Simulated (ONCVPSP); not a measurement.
# Which change was made? (Am, ONCV)

ONCVPSP 4.0.1 input, shortened (lines: element, Z, core and valence counts, functional; n l f; lmax; l rc ep ncon nbas qcut; lloc lpopt rc5 dvloc0; l nproj debl; icmod fcfact rcfact), PBE, scalar-relativistic:

```
  Am 95.00   14    3        4      upf
    1    0    2.00
    2    0    2.00
    2    1    6.00
    3    0    2.00
    3    1    6.00
    3    2   10.00
    4    0    2.00
    4    1    6.00
    4    2   10.00
    4    3   14.00
    5    0    2.00
    5    1    6.00
    5    2   10.00
    6    0    2.00
    5    3    7.00
    6    1    6.00
    7    0    1.00
    3
    0    3.10    0.00    3    6    1.70
    1    1.60    0.00    4    8    6.00
    2    3.40    0.17    4    8    2.80
    3    1.60    0.00    3    8   10.00
    3    5    1.60    0.00
    0    2    2.60
    1    2    0.40
    2    2    2.90
    3    0    0.70
    3    2.00    1.35
```

In the p channel the program set the typed energies aside and used -1.073, 0.250 Ha. In the d channel the program set the typed energies aside and used -0.247, 2.653 Ha.

Cutoffs, loose and tight: the cutoffs (Ha) at which the residual kinetic energy of the hardest occupied pseudo-wave falls to 1 and 0.1 mHa per electron. They do not see the model core or the augmentation charge, which bear on the density cutoff. Test errors are all-electron minus pseudo excitation energies from the reference, over the configurations 5f7 6p6 7s2; 5f7 6p6 7s0; 5f6 6p6 7s0; 5f6 6p6 7s2; variants that change the core or the reference have their own tests. The largest error is taken over the tests solved by every variant that gives reliable tests at all, those not shown here included: 5f6 6p6 7s2; 5f7 6p6 7s0; 5f7 6p6 7s2.

The base gives: outcome: generated, projector energies reset by the program; cutoff, loose: 41 Ha; cutoff, tight: 45 Ha; bound ghosts: s; GHOST(+) flags above zero: s, p, d; largest test error (meV): -112.

Task: After one change the result is: outcome: failed: ERROR pspot: first pseudo wave function has node, program will stop. Which change was it?
A. s: qcut 1.3; p: qcut 4.6; d: qcut 2.1; f: qcut 7.7
B. s: qcut 1.8; p: qcut 6.4; d: qcut 3; f: qcut 10.6
C. s: qcut 2.3; p: qcut 8.1; d: qcut 3.8; f: qcut 13.5
D. s: qcut 1.5; p: qcut 5.2; d: qcut 2.4; f: qcut 8.7
E. s: qcut 1.1; p: qcut 3.8; d: qcut 1.8; f: qcut 6.3

Result: C. The others give: s: qcut 1.1; p: qcut 3.8; d: qcut 1.8; f: qcut 6.3 → outcome: generated, projector energies reset by the program; bound ghosts: s, p; GHOST(+) flags above zero: s, d; largest test error (meV): -8.9 | s: qcut 1.8; p: qcut 6.4; d: qcut 3; f: qcut 10.6 → outcome: generated, projector energies reset by the program; cutoff, loose: 43 Ha; cutoff, tight: 48 Ha; bound ghosts: s, d; GHOST(+) flags above zero: p; largest test error (meV): -121 | s: qcut 1.3; p: qcut 4.6; d: qcut 2.1; f: qcut 7.7 → outcome: generated, projector energies reset by the program; cutoff, loose: 58 Ha; cutoff, tight: 149 Ha; bound ghosts: s, p, d; GHOST(+) flags above zero: s, d; largest test error (meV): -45 | s: qcut 1.5; p: qcut 5.2; d: qcut 2.4; f: qcut 8.7 → outcome: generated, projector energies reset by the program; cutoff, loose: 35 Ha; cutoff, tight: 68 Ha; bound ghosts: s, d; GHOST(+) flags above zero: s, p, d; largest test error (meV): -78.

Cost: 6 timed runs behind this (1 unconverged or failed) lasted 0.45 to 4.7 s of wall time each (median 4.4 s), on one thread (processor not recorded).
